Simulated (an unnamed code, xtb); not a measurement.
**Isomers of C4H2ClN3 in order of energy**

7 gas-phase structures of C4H2ClN3, from a drawn sample of its isomers (lower ones may exist). Each was relaxed with GFN2-xTB:

A. `N#Cc1[nH]cnc1Cl`, a singlet
B. `N#Cc1ncc(Cl)[nH]1`, a singlet
C. `C#Cc1nnc(Cl)[nH]1`, a singlet
D. `N#Cc1c[nH]nc1Cl`, a singlet
E. `N#Cc1[nH]ncc1Cl`, a singlet
F. `N#Cc1cc(Cl)[nH]n1`, a singlet
G. `N#Cc1cnc(Cl)[nH]1`, a singlet

Make a reasoned guess at their ranking by r2SCAN-D4/def2-SVP single-point energy.

Calculated order at r2SCAN-D4/def2-SVP: A (0.0), G (0.2), B (3.8), D (11.3), F (14.1), E (14.5), C (49.8) kcal/mol. Less than 1 kcal/mol parts A and G; F and E, so the order within those pairs means little.

Energies above the lowest of each column, in kcal/mol; the last columns are at B3LYP/def2-SVP geometries and were run for some of them only (a dash: not run or not comparable):

```
structure  GFN2-xTB  HF/STO-3G  r2SCAN-D4/def2-SVP  B3LYP/def2-SVP  CCSD(T)/def2-SVP + ΔMP2/def2-TZVPP
        A       0.7        0.0                 0.0             0.0                                 0.0
        G       0.0        0.5                 0.2             0.0                                 0.3
        B       2.6        1.7                 3.8             3.5                                 3.5
        D      12.7        6.2                11.3            11.4                                10.4
        F      14.2        7.9                14.1            13.8                                   –
        E      13.8        9.2                14.5            14.8                                   –
        C      28.4       52.1                49.8               –                                   –
```

CCSD(T)/def2-SVP + ΔMP2/def2-TZVPP has A and G within 1 kcal/mol of each other at the bottom, and every level picks one of them. Frequencies (GFN2-xTB) were run for A, B, D, G alone. ΔMP2 is the change of the MP2 energy from the smaller to the larger basis.

Over these structures GFN2-xTB departs from r2SCAN-D4/def2-SVP by 5.2 kcal/mol on average once a common shift is removed. The r2SCAN-D4/def2-SVP energy: about 2.3 s on a shared host (unnamed code).

Hardware used for the timed runs behind this: 2 threads of Intel Xeon at 2.7 GHz. The machines were shared, and the unnamed code was a development build.
